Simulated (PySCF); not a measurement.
**TDDFT excited states: C3H9NOSi2**

C3H9NOSi2.
Cartesian coordinates in Å at the PBE0-D3(BJ)/def2-SVP level; atoms count from 1:
```xyz
16
C3H9NOSi2 angstrom
C      3.2014   -0.7146    0.4272
N      2.0637   -0.3185    0.8027
Si     0.6889   -0.1360   -0.2699
C     -0.8300   -0.9878    0.4593
C     -2.0453   -0.0602    0.2292
Si    -1.3896    1.7183    0.2664
O      0.1873    1.4585   -0.2585
H      4.0306   -0.8157    1.1530
H      3.4606   -0.9840   -0.6209
H      1.0565   -0.5416   -1.6648
H     -1.0000   -2.0046    0.0708
H     -0.6250   -1.0942    1.5389
H     -2.4735   -0.2328   -0.7734
H     -2.8564   -0.2478    0.9509
H     -2.0978    2.6404   -0.6679
H     -1.3900    2.3178    1.6347
```

Level of theory: PySCF, TDDFT CAM-B3LYP/def2-SVPD, vertical, gas phase, core orbitals frozen in the response.

Problem. Predict the UV-vis stick spectrum at this level.

Solution. 

```tsv
state	λ (nm)	E (eV)	f	main configurations (H = HOMO, L = LUMO)
S1	306.1	4.05	0.0005	H→L (96%)
S2	181.0	6.85	0.045	H-1→L (66%), H→L+3 (14%), H-2→L (10%)
S3	177.7	6.98	0.040	H→L+3 (70%), H-1→L (12%), H→L+2 (8%)
S4	170.5	7.27	0.013	H→L+4 (35%), H→L+2 (26%), H→L+5 (18%)
S5	166.1	7.46	0.017	H-3→L (24%), H-1→L+2 (21%), H-2→L (11%)
S6	163.3	7.59	0.057	H→L+1 (52%), H-3→L (12%), H-1→L+1 (10%)
S7	162.1	7.65	0.0051	H-3→L (23%), H-2→L (20%), H-1→L+2 (14%)
S8	159.9	7.75	0.013	H-1→L+1 (25%), H-1→L+2 (14%), H-2→L (10%)
S9	158.5	7.82	0.0095	H-1→L+1 (37%), H-2→L (20%), H-1→L+2 (9%)
S10	156.4	7.93	0.117	H→L+2 (16%), H→L+7 (14%), H→L+8 (11%)
```

Triplets (Tamm–Dancoff): T1 3.44 eV, H→L (93%); T2 5.03 eV, H-4→L (51%), H-5→L (15%), H-1→L (12%); T3 6.71 eV, H→L+3 (53%), H-1→L (18%); T4 6.80 eV, H-1→L (40%), H→L+3 (26%).

The lowest singlet lies at 4.05 eV (306 nm, ultraviolet) and is dark (f under 0.0005); its leading configuration is HOMO→LUMO (96%). The most intense listed level is S10 at 7.93 eV (156 nm, f = 0.117), 3.88 eV above S1. It is the last of those listed, so stronger ones may follow. Löwdin shares by element: HOMO nitrogen 57%, carbon 15% or more, silicon 9% or more, hydrogen 6% or more; LUMO carbon 41% or more, nitrogen 32%, hydrogen 7% or more, silicon 6% or more. The listed states span 3.88 eV, and the widest gap between neighbours is 2.80 eV (S1 to S2). Orbital energies (eV): HOMO-3 -10.14, HOMO-2 -10.08, HOMO-1 -9.54, HOMO -8.59, LUMO 0.14, LUMO+1 1.27, LUMO+2 1.36. Weighted by f, the mean energy of these states is 7.52 eV. The vertical ionisation energy (ΔSCF) is 9.36 eV, 1.43 eV above S10. The window holds the lowest 10 singlets.

Hardware: one thread, Arm Neoverse N1 (aarch64), on a shared host. Cost: 6.0 min wall (with the writing of density and orbital grids), 1.1 GiB resident at most.

One conformer stands for the species.
